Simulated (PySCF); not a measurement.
B(F)(Me)2(NH3) (C2H9BFN), SMILES CB(F)C.N (of its parts, which are bonded in the computed structure), neutral, multiplicity 1. Atoms are numbered in the order given.

```xyz
14

B      0.0988    -0.1444     0.0000
F      1.4789     0.1535     0.0000
C     -0.4004    -0.8215     1.3736
H     -1.4981    -0.9344     1.4380
H      0.0231    -1.8370     1.4578
H     -0.0661    -0.2676     2.2709
C     -0.4004    -0.8215    -1.3736
H      0.0231    -1.8370    -1.4578
H     -1.4981    -0.9344    -1.4380
H     -0.0661    -0.2676    -2.2709
N     -0.5544     1.4269     0.0000
H     -1.5761     1.4226     0.0000
H     -0.2303     1.9324     0.8283
H     -0.2303     1.9324    -0.8283
```
Charge 0, spin multiplicity 1.

Geometry: B3LYP-D3(BJ)/def2-SVP.

The numbers are results of KT2/pcSseg-1 run with PySCF, not measurements.

GIAO shieldings, no solvent; atoms alike by connectivity are averaged. δ = σ(ref) − σ: ¹¹B against BF3 (σ = 89.8 ppm); ¹⁹F against CFCl3 (σ = 127.1 ppm); ¹³C against TMS (σ = 185.1 ppm); ¹H against TMS (σ = 31.47 ppm); ¹⁵N against NH3 (σ = 266.2 ppm), references at their B3LYP-D3(BJ)/def2-TZVP geometries, non-relativistic.

```json
[
 {"atoms": "B1", "nucleus": "¹¹B", "count": "1", "δ (ppm)": "-5.1"},
 {"atoms": "F2", "nucleus": "¹⁹F", "count": "1", "δ (ppm)": "-218.3"},
 {"atoms": "C3, C7", "nucleus": "¹³C", "count": "2", "δ (ppm)": "[?]"},
 {"atoms": "H12, H13, H14", "nucleus": "¹H", "count": "3", "δ (ppm)": "2.34"},
 {"atoms": "H4, H5, H6, H8, H9, H10", "nucleus": "¹H", "count": "6", "δ (ppm)": "[?]"},
 {"atoms": "N11", "nucleus": "¹⁵N", "count": "1", "δ (ppm)": "[?]"}
]
```

Question: Fill in the missing entries. (An estimate is asked for; the answer gives what the named calculation found.)

Answer: 
- N11, δ (ppm): 67.8
- H4, H5, H6, H8, H9, H10, δ (ppm): 0.04
- C3, C7, δ (ppm): 7.3
